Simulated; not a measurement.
Single points on SbMe2Et (C₄H₁₁Sb).

```yaml
crystal:
  periodic: [false, false, false]
  atoms:
    - {symbol: C, position_ang: [1.922159, 0.445504, -0.189442]}
    - {symbol: C, position_ang: [-0.668470, 2.299344, -0.240746]}
    - {symbol: C, position_ang: [-0.976756, -0.858947, 0.101426]}
    - {symbol: C, position_ang: [-0.534284, -2.249311, 0.538435]}
    - {symbol: Sb, position_ang: [0.160602, 0.757539, 1.059761]}
    - {symbol: H, position_ang: [2.455335, -0.462365, 0.129963]}
    - {symbol: H, position_ang: [2.605710, 1.302016, -0.090002]}
    - {symbol: H, position_ang: [1.621340, 0.340730, -1.243125]}
    - {symbol: H, position_ang: [-1.706256, 2.516987, 0.053057]}
    - {symbol: H, position_ang: [-0.649708, 1.960078, -1.287597]}
    - {symbol: H, position_ang: [-0.077871, 3.223018, -0.147759]}
    - {symbol: H, position_ang: [-0.862817, -0.720720, -0.987578]}
    - {symbol: H, position_ang: [-2.039676, -0.685273, 0.341592]}
    - {symbol: H, position_ang: [-1.121163, -3.038969, 0.038124]}
    - {symbol: H, position_ang: [0.526035, -2.435851, 0.298999]}
    - {symbol: H, position_ang: [-0.654199, -2.393769, 1.624901]}
basis:
  gaussian: {orbitals: def2-TZVP, initial_orbitals: start.molden}
hamiltonian: {xc: r2scan, dispersion: d4}
scf: {omitted_lower_state_checks: [starts]}
output: {orbitals: {seedname: orbitals}}
```

The file start.molden holds the orbitals of an earlier run on this structure, at another level or in another basis.

```sh
$ dft run in.yaml --threads 4 --pin off --events-out ev --progress --plain --max-ram 4787MiB
```

Output, abridged:

```
Functional definition: r2SCAN
1587 factors; their error is unknown
mean field evaluation 1: about -10866.7032 eV, gradient 5.5e0 eV
mean field evaluation 2: about -10866.7520 eV, gradient 4.8e-2 eV
mean field evaluation 4: about -10866.7114 eV, gradient 4.4e-4 eV
mean field -10866.71136060 eV, -399.3442767807 hartree, gradient 2.4e-5 eV, S^2 0.000000; 0 other end points of the search recorded, 0 dependent functions left out
reference -10866.71137499 eV, -399.3442773093 hartree; 29, 29 occupied and 211, 211 virtual orbitals, 1587 factors
Total energy: -10866.80416025 eV, -399.3476871049 hartree
Checks for a lower state left out: starts
```

It took 5.5 s on 4 threads of Arm Neoverse V2 on a shared host.

As the first input, with `gaussian: {orbitals: def2-SVP, initial_orbitals: start.molden}`, `hamiltonian: {xc: pbe0, dispersion: d4}` (abridged; 1.9 s):

```
Functional definition: PBE0
mean field -10856.65156276 eV, -398.9745860287 hartree, gradient 2.2e-5 eV, S^2 0.000000
Total energy: -10856.96212942 eV, -398.9859991428 hartree
Checks for a lower state left out: starts
```

As the first input, with `hamiltonian: {xc: {name: B97M-V}}` (abridged; 13 s):

```
Functional definition: B97M-V
mean field -10866.95070403 eV, -399.3530724893 hartree, gradient 1.7e-5 eV, S^2 0.000000
Total energy: -10866.95077599 eV, -399.3530751337 hartree
Checks for a lower state left out: starts
```

As the first input, with `gaussian: {orbitals: def2-SVP, initial_orbitals: start.molden}`, `hamiltonian: {xc: pbe, dispersion: d4}` (abridged; 1.4 s):

```
Functional definition: PBE
mean field -10855.28875704 eV, -398.9245038421 hartree, gradient 5.2e-6 eV, S^2 0.000000
Total energy: -10855.65298958 eV, -398.9378891411 hartree
Checks for a lower state left out: starts
```

As the first input, with `hamiltonian: {xc: pbe0, dispersion: d4}` (abridged; 3.7 s):

```
Functional definition: PBE0
mean field -10861.63715873 eV, -399.1578033013 hartree, gradient 1.8e-5 eV, S^2 0.000000
Total energy: -10861.94773216 eV, -399.1692166644 hartree
Checks for a lower state left out: starts
```

As the first input, with `gaussian: {orbitals: STO-3G}`, `hamiltonian: {xc: hf}` (abridged; 0.3 s):

```
Functional definition: HF
mean field -174354.84600342 eV, -6407.4224086665 hartree, gradient 4.9e-5 eV, S^2 0.000000
Total energy: -174354.84600342 eV, -6407.4224086665 hartree
Checks for a lower state left out: starts
```

The first input with `hamiltonian: {xc: pbe, dispersion: d4}`, `output: {forces: true, orbitals: {seedname: orbitals}}` (abridged; 3 s):

```
Functional definition: PBE
mean field -10860.46348766 eV, -399.1146716849 hartree, gradient 1.8e-5 eV, S^2 0.000000
Total energy: -10860.82773226 eV, -399.1280574273 hartree
Atom 0 force     0.125871    -0.016455    -0.053818 eV/Å
Atom 1 force    -0.054942     0.113945    -0.059456 eV/Å
Atom 2 force    -0.120354     0.070156    -0.081709 eV/Å
Atom 3 force     0.051317    -0.120221     0.038613 eV/Å
Atom 4 force    -0.012892    -0.027440    -0.063545 eV/Å
Atom 5 force    -0.051209     0.061386    -0.013424 eV/Å
Atom 6 force    -0.063172    -0.055311     0.001261 eV/Å
Atom 7 force     0.003202     0.009893     0.085747 eV/Å
Atom 8 force     0.076432    -0.027830    -0.013374 eV/Å
Atom 9 force     0.006464     0.007472     0.085267 eV/Å
Atom 10 force    -0.033278    -0.077443     0.002659 eV/Å
Atom 11 force     0.010310     0.001321     0.091906 eV/Å
Atom 12 force     0.086837    -0.007205    -0.003391 eV/Å
Atom 13 force     0.026475     0.038534     0.024850 eV/Å
Atom 14 force    -0.060217     0.016561     0.013056 eV/Å
Atom 15 force     0.009157     0.012636    -0.054643 eV/Å
Dipole moment:    -0.029439    -0.031009    -0.118009 e Å
Checks for a lower state left out: starts
```

Geometry: r2SCAN-D4/def2-SVP.

In the def2 sets Sb takes a core potential, while STO-3G treats all electrons; there is no spin–orbit coupling.
